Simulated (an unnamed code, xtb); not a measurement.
**H4NSiSn: which of two structures lies lower**

We compare a, a doublet given by its coordinates, with b, a doublet given by its coordinates. Both are isolated molecules in the gas phase, relaxed with B3LYP-D3(BJ)/def2-SVP.

a (Å):

```yaml
atoms:
  - { symbol: N, position_ang: [-1.1740, 2.7151, -0.3495] }
  - { symbol: Si, position_ang: [0.0655, -0.4104, -0.4572] }
  - { symbol: Sn, position_ang: [0.1540, 1.9075, -1.6902] }
  - { symbol: H, position_ang: [-1.5046, 3.6742, -0.4229] }
  - { symbol: H, position_ang: [-1.6012, 2.2438, 0.4442] }
  - { symbol: H, position_ang: [1.0483, -1.5113, -0.7201] }
  - { symbol: H, position_ang: [-0.4504, -0.5825, 0.9437] }
```

Close contacts (Å): N1–Sn3 2.05, Si2–Sn3 2.63, N1–H4 1.02, N1–H5 1.02, Si2–H6 1.50, Si2–H7 1.50.

b (Å):

```xyz
7

N    -1.1709    1.3545   -0.2093
Si   -0.5354   -0.3062   -0.7548
Sn    1.2523    1.6807   -0.3669
H    -1.7852    1.9181   -0.7960
H    -1.4230    1.4728    0.7712
H     1.2382    1.4850    1.4136
H    -0.9647   -0.1445   -2.2072
```

Close contacts (Å): N1–Si2 1.86, N1–Sn3 2.45, Si2–Sn3 2.70, N1–H4 1.02, N1–H5 1.02, Si2–H7 1.52, Sn3–H6 1.79.

Question: Estimate which is lower in electronic energy at CCSD(T)/def2-SVP, and by roughly how much.

Answer: The CCSD(T)/def2-SVP calculation puts structure b lower, by 2.9 kcal/mol.

The same difference at several levels:

```
                level               geometry  E(b) − E(a) (kcal/mol)  departure from the last row (kcal/mol)  job, with rough time for the two
             GFN2-xTB               GFN2-xTB                      −0.4                                    +2.5                      optimisation
            HF/STO-3G               GFN2-xTB                      +0.6                                    +3.5               single point, 3.4 s
   r2SCAN-D4/def2-SVP               GFN2-xTB                      −2.9                                     0.0               single point, 9.3 s
B3LYP-D3(BJ)/def2-SVP  B3LYP-D3(BJ)/def2-SVP                      −3.4                                    −0.5               optimisation, 4 min
          HF/def2-SVP  B3LYP-D3(BJ)/def2-SVP                      −0.8                                    +2.1           part of the CCSD(T) run
         MP2/def2-SVP  B3LYP-D3(BJ)/def2-SVP                      −1.3                                    +1.6           part of the CCSD(T) run
     CCSD(T)/def2-SVP  B3LYP-D3(BJ)/def2-SVP                      −2.9                                                        single point, 40 s
```

HF/STO-3G puts the two in the other order. GFN2-xTB finds them nearly level. The largest departure from CCSD(T)/def2-SVP is that of HF/STO-3G, 3.5 kcal/mol.

With harmonic frequencies from B3LYP-D3(BJ)/def2-SVP (ideal gas, rigid rotor, one conformer each, 298.15 K, 1 atm): the zero-point term adds +0.8 kcal/mol; ΔH is −2.8 and ΔG −1.1 kcal/mol.

Open shells are spin-unrestricted, with notable spin contamination under HF/def2-SVP, MP2/def2-SVP, CCSD(T)/def2-SVP. The correlated steps freeze 10 core orbitals; the filled d shell of Sn is correlated, in a basis made for valence electrons. Atoms past krypton carry core potentials in the def2 sets, other sets are all-electron and non-relativistic, and no spin–orbit term is included. Run with the unnamed code, xtb 6.7.1; the last row on 1 thread of AMD EPYC 7R43 64-Core Processor (Zen 3) on a shared host.

Wall-clock times with 7 atoms in the input: unnamed code (12 runs), 1.3 s to 2.8 min each. They ran on one thread of AMD EPYC 7R43 (Zen 3). The times give a sense of scale. The machines were shared with other jobs. The unnamed code was a development build.
